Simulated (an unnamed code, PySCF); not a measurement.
C3H9Al, SMILES [CH2](C)[AlH][CH3]. Atoms are numbered in the order given.

```xyz
13

Al     0.1139    -0.3064     0.7378
H     -0.0157    -1.8351     1.1894
C      0.5561     1.0435     2.0858
H      1.5183     0.8133     2.5786
H     -0.1936     1.0548     2.8979
H      0.6264     2.0690     1.6875
C     -0.1711     0.1903    -1.1445
C     -0.5078    -0.9272    -2.1388
H      0.7324     0.7415    -1.4780
H     -0.9618     0.9688    -1.1601
H     -1.4325    -1.4587    -1.8585
H      0.2885    -1.6889    -2.1825
H     -0.6510    -0.5511    -3.1666
```
Charge 0, spin multiplicity 1.

Coordinates come from a r2SCAN-D4/def2-SVP optimisation. The structure was generated by enumeration; whether it is a known compound was not checked. One conformer was computed; it need not be the lowest.

Two levels are set side by side: PBE-D3(BJ)/def2-SVP (unnamed code) and r2SCAN-D4/def2-SVP (unnamed code). Each level has its own optimised geometry; the coordinates shown are those of the second. Frequencies come from the Hessian of PySCF at each geometry. Differences are taken from unrounded values.

| quantity | r2SCAN-D4 |
|---|---|
| mean bond length (Å) | 1.325 |
| bond Al1–C3 (Å) | 1.958 |
| bond Al1–C7 (Å) | 1.967 |
| bond C7–C8 (Å) | 1.533 |
| bond Al1–H2 (Å) | 1.599 |
| bond C3–H4 (Å) | 1.105 |
| bond C3–H5 (Å) | 1.105 |
| bond C3–H6 (Å) | 1.102 |
| bond C7–H9 (Å) | 1.110 |
| bond C7–H10 (Å) | 1.110 |
| bond C8–H11 (Å) | 1.103 |
| bond C8–H12 (Å) | 1.103 |
| bond C8–H13 (Å) | 1.104 |
| highest harmonic wavenumber (cm⁻¹) | 3128 |
| mean harmonic wavenumber (cm⁻¹) | 1401 |
| zero-point energy (kcal/mol) | 66.11 |

Q: What does PBE-D3(BJ) give, and how far is it from r2SCAN-D4? (The exact figures need the calculation; the answer reports its results.)

A: 
```tsv
quantity	PBE-D3(BJ)	PBE-D3(BJ) minus r2SCAN-D4
mean bond length (Å)	1.333	0.008
bond Al1–C3 (Å)	1.970	0.011
bond Al1–C7 (Å)	1.979	0.011
bond C7–C8 (Å)	1.536	0.003
bond Al1–H2 (Å)	1.611	0.012
bond C3–H4 (Å)	1.112	0.007
bond C3–H5 (Å)	1.112	0.007
bond C3–H6 (Å)	1.109	0.007
bond C7–H9 (Å)	1.116	0.007
bond C7–H10 (Å)	1.116	0.006
bond C8–H11 (Å)	1.110	0.007
bond C8–H12 (Å)	1.110	0.007
bond C8–H13 (Å)	1.111	0.008
highest harmonic wavenumber (cm⁻¹)	3067	-61
mean harmonic wavenumber (cm⁻¹)	1367	-34
zero-point energy (kcal/mol)	64.51	-1.60
```
